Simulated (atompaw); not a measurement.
Building the PAW (atompaw) potential for tin (PBE, scalar-relativistic).

atompaw 4.2.0.5 was run on this input:

```
Sn 50
GGA-PBE scalarrelativistic loggrid 1500 logderivrange -9 5 351
5 5 4 0 0 0
5 1 1.5
0 0 0
c
c
c
c
v
c
c
v
v
c
v
2
1.55 1.30 1.40 1.35
y
-0.15
n
n
y
-1.75
n
custom polynom gramschmidtortho besselshape
3 -0.5 troulliermartins
1.55
1.55
1.25
1.55
1.55
1.10
PWSCFOUT
UPFDX 0.0125d0 UPFXMIN -7.d0 UPFZMESH 50.d0
END
```

Command:

```bash
atompaw < Sn.input > Sn.log
```

Resulting log (summary file):

```
[... start of the log left out ...]
   Valence                  :     -627.09358791147542

 PAW parameters:
       lmax =            2
         rc =    1.5552049277702296
        irc =         1047
   rc_shape =    1.3068517008943323
    rc_vloc =    1.4010415904255438
    rc_core =    1.3531274405973404
   Vloc: Norm-conserving Troullier-Martins with l= 3;e=  -5.0000E-01
   Projector type: polynomial pseudization + Gram-Schmidt ortho.
   Bessel compensation charge shape zeroed at   1.3069E+00

 Number of basis functions     6
 No.   n  nodes  l      Energy         Cp coeff         Occ
  1    5    4    0   -0.1030752E+01  0.1000000E+01  0.2000000E+01
  2  999    5    0   -0.1500000E+00  0.1823674E-02  0.0000000E+00
  3    4    2    1   -0.6870573E+01  0.1000000E+01  0.6000000E+01
  4    5    3    1   -0.5018039E+00  0.5037953E+00  0.1500000E+01
  5    4    1    2   -0.2176307E+01  0.1000000E+01  0.1000000E+02
  6  999    2    2   -0.1750000E+01 -0.1021398E+01  0.0000000E+00

 Eigenvalues of overlap operator (in the basis of projectors):
    1       -6.79525797E-01
    2        7.26760052E-01
    3        1.62028217E+00
    4        1.89595301E+01
    5        5.45599031E+01
    6        4.66182665E+02

The overlap operator has at least one negative eigenvalue!
It might be not positive definite...
Program is stopping.
This probably means that your projectors are too similar
or that your PAW basis is incomplete.
Advice: try to change your input parameters (f.i. : reference energies).
```

The run stopped because the overlap operator built from these waves and projectors is not positive definite.

The run took about 1.9 s on one core of a shared server CPU.
